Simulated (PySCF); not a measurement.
Orbital gap (eV) of eight silicon and germanium compounds: PBE beside r2SCAN, computed with PySCF for isolated molecules in the bases named; differences from unrounded values. The eight are the first of their class met in an unordered collection, after screening for sound electronic states; none was chosen by its value. Each molecule has one DFT geometry for both levels.

| molecule | basis | r2SCAN | PBE | difference |
|---|---|---|---|---|
| C2H8FNSi2, SMILES N[Si@H]1[SiH2]C[C@@H]1F | def2-TZVP | 5.12 | 4.58 | -0.54 |
| Si(F)(OH)2(SMe) (CH5FO2SSi), SMILES CS[Si](O)(O)F | def2-TZVP | 5.83 | 5.24 | -0.59 |
| BrF₂GeHO, SMILES [OH][Ge]([F])([F])[Br] | def2-TZVP | 6.16 | 5.46 | -0.70 |
| CH4Cl2GeO, SMILES [CH3][Ge]([OH])([Cl])[Cl] | def2-TZVP | 6.42 | 5.73 | -0.69 |
| C₂H₆N₂Si₂, SMILES C1=NC=N[SiH2][SiH2]1 | def2-TZVP | 2.48 | 2.15 | -0.33 |
| Si(H)(Et)(OH)2 (C2H8O2Si), SMILES CC[SiH](O)O | def2-TZVP | 7.53 | 6.58 | -0.94 |
| Si(NMe2)(SH) (C2H7NSSi), SMILES CN(C)[Si]S (connectivity only; charge and spin as stated), neutral, multiplicity 1 | def2-TZVP | 3.79 | 3.51 | -0.27 |
| C4H9NSi, SMILES [SiH3]N1CC=CC1 | def2-TZVP | 4.59 | 4.13 | -0.46 |

PBE lies below r2SCAN in 8 and above it in 0 of the eight; the mean signed difference is -0.56 and the largest -0.94 eV.
